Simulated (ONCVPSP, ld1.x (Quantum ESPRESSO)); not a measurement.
# Hardness and transferability of assorted potentials

Generated with ld1.x 7.5 (TM, RRKJ, ultrasoft, PAW), atompaw 4.2 or ONCVPSP 4.0.1. The cutoff is in Ry: for ld1.x and atompaw files where the sum of valence levels is converged to 10 mRy in a Bessel basis, for ONCV files where the hardest occupied wave has 1 mHa per electron of residual kinetic energy. The error is the largest all-electron minus pseudo excitation energy over each file’s own test configurations (ionisations up to +4, promotions, holes and added fractions of an electron), all of which were solved. The labels leave out finer settings (local radius, basis sizes, second energies), which also bear on the numbers. Spin-polarised tests are not counted. The rows are a selection from randomly drawn settings: files with unsolved tests, undetermined cutoffs or missed reference levels are left out.

A true bound ghost makes a file unfit for plane-wave use even where its test errors are small: the radial tests pick states by their node count and pass the ghost by.

```tsv
element	potential	cutoff (Ry)	largest error (meV)	bound ghosts
Ne	PAW, LDA (PZ), non-relativistic, rc 0.65/1.50 (sp), local smoothed, core correction yes, reference 2s2 2p6	70	+231	none
Ag	ONCV, PBE, scalar-relativistic, rc 1.70/1.35/1.70 (spd), local smoothed, core correction no, reference 4s2 4p6 4d9 5s2, qcut 8.1/9.7/7.9, projectors 2/1/2	65	-104	none
Sn	TM semilocal, BLYP, scalar-relativistic, rc 1.85/2.45 (sp), local p, core correction yes, reference 5s2 5p2	21	-308	none
Os	ONCV, PBE, scalar-relativistic, rc 1.70/1.60/1.90 (spd), local smoothed, core correction yes, reference 5s2 5p6 5d6 6s1, qcut 5.9/8/7, projectors 2/2/2	45	-12	none
Au	ONCV, PBE, scalar-relativistic, rc 1.65/1.65/2.20 (spd), local p, core correction no, reference 5s2 5p6 5d10 6s1, qcut 8.8/7.8/7.3, projectors 2/0/2	49	+351	none
Tl	TM, PBE, scalar-relativistic, rc 1.75/2.35/2.00 (spd), local smoothed, core correction no, reference 6s2 6p0	25	+483	d
Am	ONCV, LDA (Perdew-Zunger), fully relativistic, rc 2.40/2.90/2.40 (spd), local smoothed, core correction no, reference 6s2 6p6 7s2, qcut 6.4/5.2/5, projectors 2/1/2	24	+40	none
Am	ONCV, PBE, scalar-relativistic, rc 2.55/1.65/2.55 (spd), local smoothed, core correction no, reference 6s2 6p6 7s2, qcut 4.5/5.5/3.8, projectors 2/2/3	30	-72	none
```

Fill in the row for He: ONCV, PBE, scalar-relativistic, rc 0.45/0.45 (sp), local s, core correction no, reference 1s2, qcut 13.7/19.7, projectors 0/2.

cutoff 190 Ry, largest error +1.8 meV, bound ghosts: none.

Cost: 9 timed runs behind this took 1.6 to 11 s of wall time each (median 5.5 s), on one thread (processor not recorded).
